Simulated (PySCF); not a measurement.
Atom-mapped SMILES (the numbers label the heavy atoms): `[F:1][SiH2:2][S:3][CH2:4][SiH3:5]` (H(Xn): hydrogen on atom n).

Geometry: PBE0-D3(BJ)/def2-SVP; GIAO absolute shieldings from PySCF 2.14.0 with density-fitted response routines, gas phase, non-relativistic, averaged over equivalent atoms.

At PBE0/IGLO-III (272 basis functions, 37 s wall time on 1 thread of an Arm Neoverse V1, shared host):
| atoms | σ (ppm) |
| --- | --- |
| F1 | 357.6 |
| Si2 | 348.6 |
| Si5 | 415.1 |
| S3 | 605.5 |
| C4 | 178.5 |
| H(Si2) | 25.66 |
| H(Si5) | 27.16 |
| H(C4) | 29.33 |

Estimate the result of repeating the calculation with B97-D/pcSseg-2.

## Answers


| atoms | σ at B97-D/pcSseg-2 | change |
| --- | --- | --- |
| F1 | 351.9 | -5.7 |
| Si2 | 342.2 | -6.4 |
| Si5 | 407.0 | -8.1 |
| S3 | 569.5 | -36.0 |
| C4 | 170.8 | -7.7 |
| H(Si2) | 25.81 | +0.15 |
| H(Si5) | 27.40 | +0.24 |
| H(C4) | 29.30 | -0.03 |

The largest change is at S3 (sulfur bonded to C, Si). Cost: 299 basis functions, 52 s wall time on 1 thread of an Arm Neoverse V1, shared host.
